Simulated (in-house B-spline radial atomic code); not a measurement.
**RPA and G0W0 on r2SCAN: At VIII (At7+)**

Configuration [Xe] 4f14 5d10, mean-field start r2SCAN. Computed with a B-spline radial code for spherical atoms: all electrons, scalar-relativistic (spin-free one-electron X2C), finite nucleus, each spin shell either full or empty, empty states to l = 9 with an (l + 1/2)⁻⁴ tail; G0W0 by contour deformation at full frequency.

Without the two-electron picture change, the correlation of inner shells comes somewhat too large for so heavy an element.

Command:
```bash
python run_gw.py task.json out
```
Settings (radii: box in bohr, nucleus in fm):
```
Z                        85
electrons                78
configuration            [Xe] 4f14 5d10
hamiltonian              x2c
method                   r2scan
lmax                     9
rms_radius               5.53912
spin_polarised           False
box_radius               8.41
intervals                65
```

Cost of the run: 4.2 s on 1 thread of Arm Neoverse V1, on a shared host.

Energies (hartree):

```csv
term,value
mean-field total,-22862.64859
Hartree-Fock functional on these orbitals,-22856.53377
direct second order,-7.9014
second-order exchange,1.9588
SOSEX correction,1.865
```

Problem. What is the RPA correlation energy, and what remains with SOSEX?

Solution. RPA gives -7.0706 hartree (-2.47 eV per electron); RPA + SOSEX gives -5.2056, and the second-order doubles -5.9426 hartree (no singles). SOSEX takes back 26 % of the RPA value.

Quasi-particle levels (eV):

```
level  occupied  mean field  Σx - vxc     Σc  QP weight    G0W0
   5d       yes     -123.78     -9.32      ?          ?       ?
   6s        no      -92.87      8.19  -2.70      0.979  -87.38
```

G0W0 = mean field + (Σx - vxc) + Σc, with Σc (partial-wave tail included) taken at the quasi-particle energy. Only the outer levels were computed. Levels of low weight are left out.

Problem. Where does G0W0 put 5d?

Solution. At -133.49 eV, with Σc = -0.40 eV and a quasi-particle weight of 0.967. The tabulated removal energy is 130.1 ± 2.1 eV (NIST, tabulated theory); the calculation leaves out spin-orbit coupling, Breit and QED terms, and what these don't explain is the method's own error.
